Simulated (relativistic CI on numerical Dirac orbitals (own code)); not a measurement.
## Cn⁹⁶⁺: q coefficients and field-shift factors

Calculated at this level of theory: Dirac-Coulomb-Breit CI, KLI orbitals optimised for each configuration, derivatives by finite differences, unscaled Slater integrals, QED left out (own radial code, finite nucleus).

Configurations in the expansion (outside the closed core [Ne]): 3s2.3p4, 3s2.3p3.3d, 3s.3p5, 3s2.3p2.3d2, 3p6, 3s.3p4.3d, 3p4.3d2, 3s.3p3.3d2. Levels of other configurations are missing.

With x = (α/α₀)² − 1 an excitation energy changes as ω = ω₀ + qx; K = 2q/ω₀ is the relative enhancement. Terms are leading LS components, so labels can repeat. The field-shift factor is F = δν/δ⟨r²⟩ for the transition from the lowest level.

Lowest level 3s2.3p4 3P_2.

```csv
Level,ω₀ (cm⁻¹),q (cm⁻¹),K,F (GHz/fm²)
3s2.3p4 1S_0,279998,35510,0.254,57.5
3s2.3p3.3d 3D°_2,3318039,415500,0.25,917
3s2.3p3.3d 3F°_3,3437738,403500,0.235,941
3s2.3p3.3d 3D°_1,3449404,432400,0.251,878
3s2.3p3.3d 3P°_0,3455125,455500,0.264,908
3s2.3p2.3d2 3F_2,6767229,864200,0.255,1780
3s2.3p2.3d2 3P_0,7144463,927100,0.26,1800
3s2.3p3.3d 3F°_4,7687644,4.972e+06,1.29,2160
3s2.3p3.3d 3D°_2,7827591,5.018e+06,1.28,2020
3s2.3p3.3d 3D°_3,8060139,5.022e+06,1.25,2100
3s2.3p3.3d 3D°_1,8231216,5.052e+06,1.23,2130
3s2.3p2.3d2 3F_3,11227556,5.448e+06,0.971,2950
3s2.3p2.3d2 3P_2,11378369,5.453e+06,0.959,2960
```

At this charge energies of transitions that change n are usually good to better than 1 %, and those within a shell (Δn = 0) to a few per cent.
